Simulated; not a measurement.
C28H28CrN4⁺, that is Cr octamethylporphyrin with one electron fewer. Total charge 1; sextet. Geometry r2SCAN-D4/def2-SVP, that of the neutral quintet; atoms count from 1.

Cartesian coordinates in Å:
```
C -3.159 1.228 -4.521
C -1.953 0.800 -3.754
C -0.719 0.409 -4.227
C -0.244 0.306 -5.637
C 0.087 0.098 -3.060
C 1.412 -0.336 -3.107
C 2.218 -0.645 -2.011
N 1.823 -0.573 -0.697
C 2.908 -0.962 0.052
C 2.933 -1.034 1.444
C 1.880 -0.727 2.306
N 0.637 -0.296 1.909
C -0.090 -0.107 3.060
C -1.412 0.334 3.107
C -2.216 0.652 2.012
N -1.822 0.576 0.697
C -2.905 0.971 -0.051
C -2.932 1.036 -1.444
C -1.882 0.720 -2.307
N -0.638 0.292 -1.909
C -4.022 1.310 0.811
C -5.353 1.779 0.328
C -3.590 1.111 2.104
C -4.333 1.307 3.383
C 0.713 -0.429 4.226
C 0.233 -0.337 5.636
C 1.947 -0.818 3.754
C 3.150 -1.254 4.520
C 4.028 -1.291 -0.810
C 5.363 -1.749 -0.327
C 3.596 -1.092 -2.104
C 4.342 -1.280 -3.382
H -2.975 1.212 -5.605
H -4.022 0.570 -4.322
H -3.469 2.252 -4.252
H 0.622 0.964 -5.823
H 0.075 -0.721 -5.884
H -1.031 0.588 -6.351
H 1.862 -0.443 -4.097
H 3.868 -1.364 1.905
H -1.863 0.440 4.097
H -3.867 1.366 -1.905
H -6.041 1.973 1.164
H -5.268 2.712 -0.254
H -5.832 1.034 -0.329
H -5.357 1.666 3.204
H -4.407 0.369 3.959
H -3.833 2.044 4.034
H 1.015 -0.637 6.348
H -0.641 -0.987 5.810
H -0.074 0.690 5.894
H 3.455 -2.279 4.249
H 4.017 -0.600 4.323
H 2.966 -1.240 5.604
H 5.285 -2.680 0.259
H 5.838 -0.998 0.327
H 6.051 -1.941 -1.163
H 4.398 -0.342 -3.960
H 5.372 -1.620 -3.202
H 3.855 -2.028 -4.030
Cr 0.000 0.000 0.000
```

Single mean-field runs in def2-SVP are fitted with def2-universal-jkfit.

(1) Estimate the Mulliken populations of the heavy atoms from the PBE0/def2-SVP orbitals of the program.

(2) Where does the spin sit?

(3) And the Mayer bond orders between heavy atoms (over 0.3)?

Results:

(1) 
```json
{"atom": "C1", "charge (e)": "0.04", "spin (α − β)": "0.00", "d electrons": "–"}
{"atom": "C2", "charge (e)": "-0.17", "spin (α − β)": "0.02", "d electrons": "–"}
{"atom": "C3", "charge (e)": "-0.17", "spin (α − β)": "0.02", "d electrons": "–"}
{"atom": "C4", "charge (e)": "0.04", "spin (α − β)": "0.00", "d electrons": "–"}
{"atom": "C5", "charge (e)": "0.21", "spin (α − β)": "0.24", "d electrons": "–"}
{"atom": "C6", "charge (e)": "-0.14", "spin (α − β)": "-0.15", "d electrons": "–"}
{"atom": "C7", "charge (e)": "0.21", "spin (α − β)": "0.24", "d electrons": "–"}
{"atom": "N8", "charge (e)": "-0.44", "spin (α − β)": "-0.15", "d electrons": "–"}
{"atom": "C9", "charge (e)": "0.21", "spin (α − β)": "0.24", "d electrons": "–"}
{"atom": "C10", "charge (e)": "-0.14", "spin (α − β)": "-0.15", "d electrons": "–"}
{"atom": "C11", "charge (e)": "0.21", "spin (α − β)": "0.24", "d electrons": "–"}
{"atom": "N12", "charge (e)": "-0.44", "spin (α − β)": "-0.15", "d electrons": "–"}
{"atom": "C13", "charge (e)": "0.21", "spin (α − β)": "0.24", "d electrons": "–"}
{"atom": "C14", "charge (e)": "-0.14", "spin (α − β)": "-0.15", "d electrons": "–"}
{"atom": "C15", "charge (e)": "0.21", "spin (α − β)": "0.24", "d electrons": "–"}
{"atom": "N16", "charge (e)": "-0.44", "spin (α − β)": "-0.15", "d electrons": "–"}
{"atom": "C17", "charge (e)": "0.21", "spin (α − β)": "0.24", "d electrons": "–"}
{"atom": "C18", "charge (e)": "-0.14", "spin (α − β)": "-0.15", "d electrons": "–"}
{"atom": "C19", "charge (e)": "0.21", "spin (α − β)": "0.24", "d electrons": "–"}
{"atom": "N20", "charge (e)": "-0.44", "spin (α − β)": "-0.15", "d electrons": "–"}
{"atom": "C21", "charge (e)": "-0.17", "spin (α − β)": "0.02", "d electrons": "–"}
{"atom": "C22", "charge (e)": "0.04", "spin (α − β)": "0.00", "d electrons": "–"}
{"atom": "C23", "charge (e)": "-0.17", "spin (α − β)": "0.02", "d electrons": "–"}
{"atom": "C24", "charge (e)": "0.04", "spin (α − β)": "0.00", "d electrons": "–"}
{"atom": "C25", "charge (e)": "-0.17", "spin (α − β)": "0.02", "d electrons": "–"}
{"atom": "C26", "charge (e)": "0.04", "spin (α − β)": "0.00", "d electrons": "–"}
{"atom": "C27", "charge (e)": "-0.17", "spin (α − β)": "0.02", "d electrons": "–"}
{"atom": "C28", "charge (e)": "0.04", "spin (α − β)": "0.00", "d electrons": "–"}
{"atom": "C29", "charge (e)": "-0.17", "spin (α − β)": "0.02", "d electrons": "–"}
{"atom": "C30", "charge (e)": "0.04", "spin (α − β)": "0.00", "d electrons": "–"}
{"atom": "C31", "charge (e)": "-0.17", "spin (α − β)": "0.02", "d electrons": "–"}
{"atom": "C32", "charge (e)": "0.04", "spin (α − β)": "0.00", "d electrons": "–"}
{"atom": "Cr61", "charge (e)": "0.83", "spin (α − β)": "4.09", "d electrons": "4.47"}
```
Mulliken values depend strongly on the basis.

(2) Summed by element: C 1.45, N -0.60, H 0.07, Cr 4.09, of 5 unpaired in all. Largest on single atoms: Cr61 4.09, C19 0.24, C7 0.24.

(3) N8–Cr61 0.51 (2.03 Å); N12–Cr61 0.51 (2.03 Å); N16–Cr61 0.51 (2.03 Å); N20–Cr61 0.51 (2.03 Å); C1–C2 1.11 (1.49 Å); C2–C3 1.67 (1.38 Å); C2–C19 1.09 (1.45 Å); C3–C4 1.11 (1.49 Å); C3–C5 1.09 (1.45 Å); C5–C6 1.36 (1.40 Å); C5–N20 1.23 (1.37 Å); C6–C7 1.36 (1.40 Å); C7–N8 1.23 (1.37 Å); C7–C31 1.09 (1.45 Å); N8–C9 1.23 (1.37 Å); C9–C10 1.36 (1.40 Å); C9–C29 1.09 (1.45 Å); C10–C11 1.36 (1.40 Å); C11–N12 1.23 (1.37 Å); C11–C27 1.09 (1.45 Å); N12–C13 1.23 (1.37 Å); C13–C14 1.36 (1.40 Å); C13–C25 1.09 (1.45 Å); C14–C15 1.36 (1.40 Å); C15–N16 1.23 (1.37 Å); C15–C23 1.09 (1.45 Å); N16–C17 1.23 (1.37 Å); C17–C18 1.36 (1.40 Å); C17–C21 1.09 (1.45 Å); C18–C19 1.36 (1.40 Å); C19–N20 1.23 (1.37 Å); C21–C22 1.11 (1.49 Å); C21–C23 1.67 (1.38 Å); C23–C24 1.11 (1.49 Å); C25–C26 1.11 (1.49 Å); C25–C27 1.67 (1.38 Å); C27–C28 1.11 (1.49 Å); C29–C30 1.11 (1.49 Å); C29–C31 1.67 (1.38 Å); C31–C32 1.11 (1.49 Å).
